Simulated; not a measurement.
Basis sets compared for C₁₀H₁₁BOs (relaxed from a model of OsCp(C5H4BH2), whose bonding it doesn't keep). Total charge 0; singlet. Geometry r2SCAN-D4/def2-SVP. The program on 2 threads of AMD EPYC 7R13 on a shared host and a share (18 GiB) of an NVIDIA H100 80GB HBM3; times are rough, and most runs start from earlier orbitals.

| atom | x (Å) | y (Å) | z (Å) |
| --- | --- | --- | --- |
| Os1 | -0.0187 | -0.1926 | -0.0619 |
| C2 | -1.8010 | -1.1401 | -0.9909 |
| C3 | -1.3640 | -0.0576 | -1.8255 |
| C4 | -1.4531 | 1.1502 | -1.0605 |
| C5 | -1.9581 | 0.8106 | 0.2497 |
| C6 | -2.1769 | -0.6042 | 0.2859 |
| H7 | -1.8353 | -2.1918 | -1.2762 |
| H8 | -1.0220 | -0.1408 | -2.8570 |
| H9 | -1.2041 | 2.1516 | -1.4098 |
| H10 | -2.1547 | 1.5112 | 1.0605 |
| H11 | -2.5573 | -1.1739 | 1.1337 |
| C12 | 1.7529 | 0.6378 | 0.8583 |
| B13 | 1.0344 | 1.9856 | 0.9640 |
| C14 | 2.1133 | 0.0963 | -0.4455 |
| C15 | 1.8647 | -1.3114 | -0.4481 |
| C16 | 1.3641 | -1.6790 | 0.8485 |
| C17 | 1.3035 | -0.4984 | 1.6521 |
| H18 | 0.4382 | 2.2711 | 1.9804 |
| H19 | 1.1658 | 2.8080 | 0.0829 |
| H20 | 2.4765 | 0.6850 | -1.2885 |
| H21 | 2.0149 | -1.9930 | -1.2861 |
| H22 | 1.0726 | -2.6846 | 1.1539 |
| H23 | 0.9444 | -0.4399 | 2.6801 |

In the def2 sets Os takes a core potential; there is no spin–orbit coupling. Single mean-field runs in def2-TZVP are fitted with def2-universal-jkfit.

Binding counts from free atoms (Os quintet, C triplet, H doublet, B doublet) in the same basis, without a counterpoise term.

```tsv
level	functions	energy (Eh)	HOMO (eV)	LUMO (eV)	binding per atom (eV)	wall time
PBE-D4/def2-SVP	241	-502.5006	-5.13	-1.03	5.13	7.5 s
PBE0-D4/def2-SVP	241	-502.4941	-6.31	-0.11	5.03	4.9 s
```

Task: Estimate the rows for PBE-D4/def2-TZVP (with forces), PBE0-D4/def2-TZVP.

Result: 
| level | functions | energy (Eh) | HOMO (eV) | LUMO (eV) | binding per atom (eV) | wall time |
| --- | --- | --- | --- | --- | --- | --- |
| PBE-D4/def2-TZVP (with forces) | 447 | -502.9561 | -5.11 | -1.07 | 5.09 | 6 s |
| PBE0-D4/def2-TZVP | 447 | -502.9469 | -6.26 | -0.14 | 4.99 | 4.7 s |
